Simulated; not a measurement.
(Me)2Ti(OSiH2)2O (C2H10O3Si2Ti). The state is a singlet with charge 0. Geometry PBE-D4/def2-SVP; atoms count from 1.

```xyz
18

Ti   -0.590   -0.117    0.406
C    -2.543   -0.103   -0.288
C    -0.596   -0.518    2.440
O     0.215    1.461    0.068
Si    1.575    1.852   -0.850
O     2.193    0.434   -1.501
Si    1.771   -1.189   -1.443
O     0.393   -1.341   -0.482
H    -2.990   -1.108   -0.127
H    -3.118    0.649    0.296
H    -2.608    0.153   -1.367
H    -1.154    0.287    2.965
H     0.429   -0.583    2.862
H    -1.116   -1.488    2.605
H     1.172    2.766   -1.966
H     2.610    2.474    0.036
H     2.894   -1.965   -0.825
H     1.462   -1.663   -2.830
```

Estimate the Mulliken populations from the PBE0/def2-TZVP orbitals of the program.


```csv
atom,charge (e),d electrons
Ti1,1.33,2.07
C2,-0.69,–
C3,-0.70,–
O4,-0.63,–
Si5,0.49,–
O6,-0.41,–
Si7,0.49,–
O8,-0.63,–
H9,0.15,–
H10,0.15,–
H11,0.15,–
H12,0.15,–
H13,0.15,–
H14,0.15,–
H15,-0.03,–
H16,-0.03,–
H17,-0.03,–
H18,-0.03,–
```
Mulliken values depend strongly on the basis.

And the Mayer bond orders between heavy atoms (over 0.3)?

Ti1–C2 0.94 (2.07 Å); Ti1–C3 0.94 (2.07 Å); Ti1–O4 0.95 (1.80 Å); Ti1–O8 0.95 (1.80 Å); O4–Si5 1.12 (1.69 Å); Si5–O6 1.15 (1.68 Å); O6–Si7 1.15 (1.68 Å); Si7–O8 1.12 (1.69 Å).
